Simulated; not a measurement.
The numbers below are computed, except where a source is named.
Neutral fermium inside a hard spherical wall (all orbitals vanish at R), configuration held at [Rn] 5f12 7s2 and not refilled when levels cross. Code: a radial shooting solver on a logarithmic mesh with Libxc functionals. Model: scalar-relativistic Kohn-Sham, r2SCAN, spin-unpolarised, spherical densities, finite nucleus; meta-GGA in the generalised Kohn-Sham scheme; Fermi nuclear charge, rms radius 5.89 fm (estimated from 0.836 A^(1/3) + 0.57 fm). Eigenvalues in eV, with the zero of energy where the potential of the charges vanishes at infinity; a dash marks a level that is unbound or too diffuse for the functional's potential to be trusted. A positive occupied level is held by the wall or, in an anion where self-interaction has pushed it up, behind a barrier. The pressure on the wall is -dE/dV.

| R (bohr) | E (hartree) | kinetic (hartree) | e(6s) | e(6p) | e(5f) | e(7s) | e(7p, empty) | e(6d, empty) | pressure (GPa) |
|---|---|---|---|---|---|---|---|---|---|
| free | -34696.8838 | 42396.369 | -61.247 | -25.853 | -5.132 | -4.129 | -0.570 | -0.275 | 0 |
| 20 | -34696.8838 | 42396.369 | -61.247 | -25.853 | -5.132 | -4.129 | -0.569 | -0.275 | < 0.0001 |
| 15 | -34696.8838 | 42396.369 | -61.246 | -25.852 | -5.131 | -4.129 | -0.560 | -0.272 | < 0.0001 |
| 12 | -34696.8836 | 42396.371 | -61.228 | -25.834 | -5.113 | -4.115 | -0.495 | -0.246 | 0.00334 |
| 10 | -34696.8822 | 42396.386 | -61.137 | -25.743 | -5.023 | -4.044 | -0.264 | -0.135 | 0.0386 |
| 6 | -34696.7961 | 42396.887 | -59.325 | -23.991 | -3.242 | -1.965 | 4.217 | 1.985 | 5.65 |
| 4 | -34696.1086 | 42399.989 | -54.186 | -19.271 | 2.031 | 8.710 | 22.688 | 9.125 | 146 |
| 3 | -34693.5437 | 42411.259 | -43.949 | -8.955 | 13.501 | 37.670 | 64.548 | 25.204 | 1470 |
| 2 | -34672.6955 | 42491.133 | 1.999 | 48.342 | 62.728 | 191.91 | 254.45 | 107.55 | 32900 |
| 1.5 | -34607.7941 | 42716.421 | 114.81 | 194.74 | 153.62 | 522.54 | 631.36 | 295.25 | 271000 |

Timing: 10 timed runs behind this needed 0.13 to 0.17 s of wall time each (median 0.16 s), on one thread (processor not recorded).
